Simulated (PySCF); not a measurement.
**(ClGaS)3 ring: computed shieldings and shifts**

(ClGaS)3 ring, Cl3Ga3S3, point group C1.

Geometry (Å), atoms numbered from 1 in this order:
```xyz
9

Ga   -1.579   -0.345    1.186
Cl   -3.349   -0.701    2.324
S    -0.458   -2.172    0.733
Ga    1.104   -1.562   -0.680
Cl    2.080   -3.216   -1.611
S     1.913    0.380   -1.295
Ga    0.559    1.888   -0.457
Cl    1.140    3.880   -0.960
S    -1.278    1.779    0.734
```

GIAO calculations in PySCF 2.14 on the PBE0-D3(BJ)/def2-SVP structure: isolated species, non-relativistic, equivalent atoms averaged; basis pcSseg-1 (pcSseg-2 on Ga).

(1) Give the isotropic shieldings (ppm) with B3LYP, PBE, PBE0.

(2) And the chemical shifts, against references computed in the same way?

(3) Which part of the shielding of Ga1/Ga4/Ga7 depends on the functional?

## Answers

(1) 
```csv
atoms,environment,B3LYP,PBE,PBE0
Ga1/Ga4/Ga7,"Ga bonded to Cl, 2 S",1247,1223,1290
Cl2/Cl5/Cl8,chlorine bonded to Ga,793,759,821
S3/S6/S9,sulfur bonded to 2 Ga,541,518,588
HOMO–LUMO gap (eV),–,5.95,4.42,6.50
```

(2) 
```csv
atoms,"nucleus, reference",B3LYP,PBE,PBE0
Ga1/Ga4/Ga7,"71Ga, [Ga(H2O)6]3+",551,525,527
Cl2/Cl5/Cl8,"35Cl, HCl",138,175,122
S3/S6/S9,"33S, CS2",-55,-27,-92
```

(3) Diamagnetic: B3LYP 2645, PBE 2645, PBE0 2645 ppm; paramagnetic: B3LYP -1397, PBE -1422, PBE0 -1355 ppm. The diamagnetic part, set mainly by inner electrons, hardly moves; the paramagnetic part goes with low-lying magnetically allowed excitations and carries the spread.

Relativistic effects, spin–orbit coupling among them, are left out; they matter for Ga and for the light atoms bonded to it.

Wall time of the runs with 9 atoms in the input: PBE/pcSseg-1 Ga:pcSseg-2 NMR shielding, 61 s; B3LYP/pcSseg-1 Ga:pcSseg-2 NMR shielding, 73 s; PBE0/pcSseg-1 Ga:pcSseg-2 NMR shielding, 84 s. They ran on 2 threads of Intel Xeon Platinum 8488C. Each time covers all that its run computed. The hosts were shared, so the times are rough.
